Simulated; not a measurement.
Program: an electronic-structure code. Geometries: PBE0-D4/def2-TZVP. ΔE: electronic, gas phase. CCSD(T)/CBS adds triple-zeta CCSD(T) − MP2 to the extrapolated MP2 energy (def2 sets, frozen cores). DFT in def2-TZVPP. B3LYP here is the variant with VWN-RPA as its local correlation; programs differ in this. For Ga, Se outer-core shells are correlated without core-valence functions, which leaves a few kJ/mol of doubt a bond. Scalar relativity is left out up to krypton. Each species was taken in one conformer, which may not be the lowest.

Consider the redistribution: `[SeH][SiH2][SeH]` + `O=[C](O)[GaH2]` → `O=C(O)[SiH2][SeH]` + `[GaH2][SeH]`.

Is it downhill or uphill in electronic energy at CCSD(T)/CBS, and by how much? (Estimate.)

The calculation gave: Downhill: ΔE = -46.3 kJ/mol.

What do these levels give: PBE0-D4, B3LYP-D4, ωB97M-V, B2PLYP, PBE, PBE0, B3LYP, CCSD/def2-TZVPP, CCSD(T)/def2-TZVPP, HF/def2-QZVPP, MP2/CBS(def2), CCSD/CBS(def2)? (Estimate.)

Computed: PBE0-D4 -46.6, B3LYP-D4 -48.1, ωB97M-V -46.5, B2PLYP -48.5, PBE -44.8, PBE0 -46.9, B3LYP -49.0, CCSD/def2-TZVPP -48.7, CCSD(T)/def2-TZVPP -48.2, HF/def2-QZVPP -54.1, MP2/CBS(def2) -44.1, CCSD/CBS(def2) -46.7 kJ/mol.

Largest T1 diagnostic among the species: 0.017.

In def2-TZVPP, CCSD(T) changes the Hartree–Fock value by +6.5 kJ/mol (the triples alone add +0.4 kJ/mol) and MP2 changes it by +8.7 kJ/mol.

Wall times of runs on species here (5 to 9 atoms): PBE0-D4/def2-TZVPP single point (4 runs), 2 to 5.5 s each; CCSD(T)/def2-TZVPP single point (4 runs), 22 s to 3.4 min each. They ran on 2 to 4 threads of Arm Neoverse V2 or Intel Xeon Platinum 8175M (where recorded). Some hosts were shared with other jobs. The program was a development build.
